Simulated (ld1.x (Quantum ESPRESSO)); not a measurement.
# Building the TM potential for platinum (LDA (PZ), scalar-relativistic).

| Item | Value |
| --- | --- |
| Element | platinum (Pt) |
| Generator | ld1.x (Quantum ESPRESSO) 7.5 |
| Type | norm-conserving Troullier–Martins (Kleinman–Bylander form) |
| Functional | LDA (PZ) |
| Relativity | scalar-relativistic |
| Frozen core | [Xe] 4f14 |
| Valence charge | 10 |
| Reference configuration | 5d9 6s0 6p1 |
| Partial waves | 6s (bound, empty): rc 2.00 bohr; 6p (bound): rc 3.00 bohr; 5d (bound): rc 1.40 bohr |
| Local potential | the d channel |
| Core correction | Bessel-smoothed model core, default radius (core density twice the valence density) |

All-electron outer shells of the reference configuration (LDA (PZ), scalar-relativistic, ld1.x):

```csv
shell,level (eV),outermost node (bohr),outermost maximum (bohr)
4f,-72.50,–,0.38
5p,-58.31,0.53,0.98
5d,-8.30,0.57,1.26
6s,-7.43,1.14,2.32
6p,-2.03,1.36,3.38
```

Estimate the cutoffs (Ry, on a coarse ladder) from which the occupation-weighted sum of valence levels, in a spherical-Bessel basis at the reference potential, stays within 10 and 1 mRy of its value at 400 Ry.

40 Ry and 80 Ry.

What does a ghost test show?

Ghost states, extra bound levels that the all-electron valence spectrum of the same l lacks: s at -53.9 eV, p at -10.6 eV. A true bound ghost makes a file unfit for plane-wave use.

Which valence shell sets the plane-wave cutoff?

5d: its level needs 40 Ry to come within 1 mRy, against 8 Ry for 6p.

Its largest configuration-test error is -503 meV (5d6 6s0 6p0). 1 of 9 tests not solved or not reliable. Not counted: 5d8 6s1 6p1 (solver errors, printed error -2.5 eV).

Timing: the calculation behind this took 3 s of wall time on one thread (processor not recorded).
